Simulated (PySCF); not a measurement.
## Radial density of At²⁺ (astatine, charge +2)

UHF, [Xe] 4f14 5d10 6s2 6p3, high-spin 4S determinant. Computed with PySCF 2.14 in aug-cc-pVQZ-PP with ECP60MDF (7s7p5d3f2g, 92 functions), with scalar relativity through the core potential. This is the valence pseudo-density: the core potential removes the inner electrons and smooths the orbitals near the nucleus.

```csv
r (bohr),4πr²ρ (e/bohr),4πr²(ρα − ρβ)
0.00475,1.215e-05,0.0000
0.00799,2.993e-05,0.0000
0.0134,6.438e-05,0.0000
0.0226,0.0001217,0.0000
0.0380,0.0001910,0.0000
0.0640,0.0003378,0.0000
0.108,0.001343,0.0001
0.181,0.01318,0.0003
0.304,0.2854,0.0070
0.512,7.127,0.1724
0.861,24.21,0.1189
1.45,8.848,0.7283
2.44,2.536,1.5936
4.10,0.1792,0.1577
6.89,0.0003589,0.0003
```

Energies and moments cover only the electrons outside the core potential. Spin-orbit coupling, which splits the p, d and f shells strongly at this Z, is absent. Spin-orbit coupling is strong in this species (close to jj coupling), so the high-spin LS determinant is a model state, not a physical level.
